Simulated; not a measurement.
Mt, 109 electrons, occupied as [Rn] 5f14 6d(up 4.25, down 2.75) 7s2 (fractional occupations, a model configuration). Method: scalar-relativistic Kohn-Sham, PBEsol, spin-polarised, spherical densities, finite nucleus; Fermi nuclear charge, rms radius 6.02 fm (estimated from 0.836 A^(1/3) + 0.57 fm); computed with a radial shooting solver on a logarithmic mesh with Libxc functionals.

Radial electron density D(r) = 4 pi r^2 rho(r):

| r (bohr) | D(r) (e/bohr) | spin D(r) |
|---|---|---|
| 0.001178 | 67.66 | 0.00000625 |
| 0.001382 | 78.69 | 0.00000660 |
| 0.001609 | 90.10 | 0.00000657 |
| 0.001888 | 102.9 | 0.00000587 |
| 0.002216 | 116.2 | 0.00000403 |
| 0.002579 | 128.9 | 6.28e-07 |
| 0.003027 | 141.6 | -0.00000564 |
| 0.003524 | 152.3 | -0.0000154 |
| 0.004135 | 161.5 | -0.0000315 |
| 0.004814 | 167.2 | -0.0000545 |
| 0.005649 | 169.5 | -0.0000897 |
| 0.006577 | 167.9 | -0.000136 |
| 0.007718 | 162.6 | -0.000200 |
| 0.009057 | 154.9 | -0.000276 |
| 0.01054 | 147.6 | -0.000347 |
| 0.01237 | 143.1 | -0.000386 |
| 0.0144 | 144.9 | -0.000319 |
| 0.0169 | 155.2 | 0.00000425 |
| 0.01968 | 172.8 | 0.000786 |
| 0.02309 | 195.9 | 0.00250 |
| 0.02688 | 215.7 | 0.00551 |
| 0.03155 | 226.2 | 0.0108 |
| 0.03702 | 221.2 | 0.0187 |
| 0.0431 | 204.6 | 0.0287 |
| 0.05058 | 185.5 | 0.0403 |
| 0.05888 | 179.1 | 0.0492 |
| 0.0691 | 191.4 | 0.0514 |
| 0.08044 | 212.8 | 0.0425 |
| 0.0944 | 224.8 | 0.0219 |
| 0.1099 | 211.2 | 0.000773 |
| 0.129 | 178.1 | -0.00555 |
| 0.1513 | 153.1 | 0.0178 |
| 0.1762 | 154.8 | 0.0589 |
| 0.2068 | 170.6 | 0.0864 |
| 0.2407 | 169.3 | 0.0678 |
| 0.2825 | 137.4 | 0.0170 |
| 0.3288 | 96.88 | 0.00165 |
| 0.3859 | 71.46 | 0.0679 |
| 0.4492 | 68.20 | 0.164 |
| 0.5272 | 69.86 | 0.184 |
| 0.6186 | 62.85 | 0.0816 |
| 0.7202 | 49.56 | -0.0217 |
| 0.8452 | 36.04 | 0.0317 |
| 0.9839 | 26.69 | 0.286 |
| 1.155 | 19.62 | 0.653 |
| 1.344 | 14.33 | 0.924 |
| 1.577 | 9.962 | 1.01 |
| 1.836 | 6.942 | 0.898 |
| 2.155 | 4.707 | 0.669 |
| 2.529 | 3.090 | 0.422 |
| 2.944 | 1.929 | 0.231 |
| 3.455 | 1.044 | 0.101 |
| 4.022 | 0.5044 | 0.0368 |
| 4.72 | 0.1978 | 0.00909 |
| 5.495 | 0.06813 | 0.00126 |
| 6.448 | 0.01792 | -0.000247 |
| 7.507 | 0.003971 | -0.000192 |
| 8.809 | 0.0006108 | -0.0000549 |

D(r) has 5 maxima, at r = 0.00569, 0.0326, 0.0944, 0.222, 0.515 bohr, and minima at 0.0129, 0.0579, 0.161, 0.428 bohr, inside which lie 1.78, 10.59, 30.31, 62.85 electrons.

The run behind this took 0.49 s on one thread (processor not recorded).
